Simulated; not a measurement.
No80+, configuration [Ar] 3d4. All-electron calculation, scalar-relativistic Kohn-Sham, r2SCAN, spin-polarised, spherical densities, finite nucleus; open shells are filled with parallel spins first (spin-orbit coupling, left out, can overturn this in heavy ions); meta-GGA in the generalised Kohn-Sham scheme; Fermi nuclear charge, rms radius 5.9 fm (estimated from 0.836 A^(1/3) + 0.57 fm). Program: a radial shooting solver on a logarithmic mesh with Libxc functionals.

Radial electron density D(r) = 4 pi r^2 rho(r):

```
   r/bohr * D(r) (the largest magnitude, 194, reaches the edge; | marks zero)
  0.00116 |            *
  0.00144 |               *
 0.001773 |                   *
   0.0022 |                        *
 0.002731 |                            *
 0.003389 |                                 *
 0.004173 |                                     *
 0.005179 |                                         *
 0.006428 |                                          *
 0.007914 |                                          *
 0.009822 |                                        *
  0.01219 |                                     *
  0.01513 |                                    *
  0.01863 |                                      *
  0.02312 |                                            *
  0.02869 |                                                   *
  0.03561 |                                                      *
  0.04384 |                                                 *
  0.05441 |                                      *
  0.06753 |                              *
  0.08382 |                              *
   0.1032 |                                 *
   0.1281 |                              *
    0.159 |                  *
   0.1957 |      *
   0.2429 | *
   0.3015 *
   0.3741 *
```

D(r) has 3 maxima, at r = 0.00680, 0.0348, 0.107 bohr, and minima at 0.0149, 0.0749 bohr, inside which lie 1.84, 10.85 electrons.

Timing: the run behind this needed 0.12 s of wall time on one thread (processor not recorded).
